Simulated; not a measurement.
Program: an electronic-structure code. Geometries: PBE0-D4/def2-TZVP. ΔE: electronic, gas phase. CCSD(T)/CBS adds triple-zeta CCSD(T) − MP2 to the extrapolated MP2 energy (def2 sets, frozen cores). This one scheme is used for every species. Double bonds are as drawn, so ΔE can hold a change between cis and trans. Functionals use def2-TZVPP. Triplets are unrestricted, without spin–orbit coupling. For Ge outer-core shells are correlated without core-valence functions, which leaves a few kJ/mol of doubt a bond. Scalar relativity is left out up to krypton.

Consider the formal loss of a carbene: `C/[C]([GeH3])=C\F` → `F/C=[CH]/[GeH3]` + `[CH2]` (triplet).

```
             level  ΔE (kJ/mol)  difference from CCSD(T)/CBS
            PBE-D4        451.6                          7.2
         r2SCAN-D4        422.0                        -22.4
           PBE0-D4        442.4                         -2.0
               PBE        443.8                         -0.6
            r2SCAN        419.9                        -24.5
SCS-MP2/def2-TZVPP        446.1                          1.7
   CCSD/def2-TZVPP        420.6                        -23.8
    MP2/def2-QZVPP        454.0                          9.6
SCS-MP2/def2-QZVPP        453.9                          9.5
    CCSD/CBS(def2)        432.3                        -12.1
       CCSD(T)/CBS        444.4                            0
```

Largest T1 diagnostic among the species: 0.012.

The D4 term adds +12.3 kJ/mol with B3LYP and +6.7 kJ/mol with PBE0; it sums over pairs of atoms, weighted by their polarisabilities, and B3LYP, whose exchange is more repulsive, gets the larger term. In def2-TZVPP, CCSD(T) changes the Hartree–Fock value by +141.7 kJ/mol (the triples alone add +12.1 kJ/mol) and MP2 changes it by +156.4 kJ/mol.

B3LYP here is the variant with VWN-RPA as its local correlation; programs differ in this.

CCSD(T)/CBS has its own doubt, a few kJ/mol and more with outer-core shells, so smaller differences from it don't rank the levels.

Wall times of runs on species here (3 to 12 atoms): PBE-D4/def2-TZVPP single point (3 runs), 0.5 to 3.1 s each on 2 to 4 threads; PBE0-D4/def2-TZVPP single point (3 runs), 0.5 to 4 s each on 2 to 4 threads; r2SCAN-D4/def2-TZVPP single point (3 runs), 0.91 to 6.5 s each on 2 to 4 threads; CCSD(T)/def2-QZVPP single point, 5.5 s on 2 threads; MP2/def2-QZVPP single point (2 runs), 12 to 36 s each on 4 threads; CCSD(T)/def2-TZVPP single point (3 runs), 1 s to 6.5 min each on 2 to 4 threads. They ran on various AMD EPYC and Arm Neoverse processors. The hosts were shared with other jobs. The program was a development build.
